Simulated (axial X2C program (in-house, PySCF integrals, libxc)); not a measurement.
# RgC⁺: from the spin-free to the two-component result

All values were computed with an in-house relativistic program for diatomic molecules. Spin-free means the one-electron spin-free X2C Hamiltonian; two-component (2c) means X2C with spin–orbit coupling and atomic mean-field two-electron Coulomb terms, the Gaunt term switched off, so the difference of the two also holds small scalar two-electron terms. Basis: Rg dyall-v2z [12s14p11d8f], C dyall-v2z [6s5p1d] (cores contracted in-house); Gaussian nuclei, density fitting, unrestricted open shells. Masses: Rg 282 u (mass number), C 12.000 u.

Spin-free state: M_S = 0, Λ = 0 (closed shell); fragments Rg+ + C.

```json
{"level": "PBE0", "Re (Å)": "1.746", "ωe (cm⁻¹)": "1096.4", "De (eV)": "7.220", "μ (D)": "0.63"}
{"level": "B97-3", "Re (Å)": "1.747", "ωe (cm⁻¹)": "1090.3", "De (eV)": "7.041", "μ (D)": "0.57"}
{"level": "B3LYP", "Re (Å)": "1.757", "ωe (cm⁻¹)": "1065.2", "De (eV)": "7.046", "μ (D)": "0.75"}
```

Dipoles are positive if C is the positive end and refer to the centre of mass.

Two-component determinant lowest at the distance of the search:

Ω = 0 (closed shell); fragments Rg+ + C.

```json
{"level": "PBE0", "Re (Å)": "1.748", "ωe (cm⁻¹)": "1067.5", "De (eV)": "5.772", "μ (D)": "0.61"}
{"level": "B97-3", "Re (Å)": "1.749", "ωe (cm⁻¹)": "1060.5", "De (eV)": "5.589", "μ (D)": "0.55"}
{"level": "B3LYP", "Re (Å)": "1.761", "ωe (cm⁻¹)": "1031.9", "De (eV)": "5.556", "μ (D)": "0.73"}
```

Problem. From the two tables, how do the constants change at the PBE0 level (2c against spin-free)?

Solution. At the PBE0 level Re goes up by 0.002 Å and ωe falls by 28.9 cm⁻¹; De is not compared, since the atomic limits differ or miss part of their spin–orbit lowering.

Occupations by symmetry block were frozen at the best pattern of an incomplete PBE0 search. Closed shells are restricted here (equal orbitals for both partners); the stretched side of such a curve lies too high. De is counted from the lowest determinant-based energies of the atoms at the same level, without counterpoise correction. A 2c atom that is not at its ground J level misses part of its spin–orbit lowering, and De is too large by that part (0.04 eV or less for light atoms). This holds for PBE0, B97-3, B3LYP. Without a current term, density functionals place determinants with orbital angular momentum somewhat too high.

Timing: 6 timed runs behind this (inputs of 2 atoms) took 5.2 to 8.5 s of wall time each (median 6.9 s), on one thread of Arm Neoverse N1. The hosts were shared with other jobs.
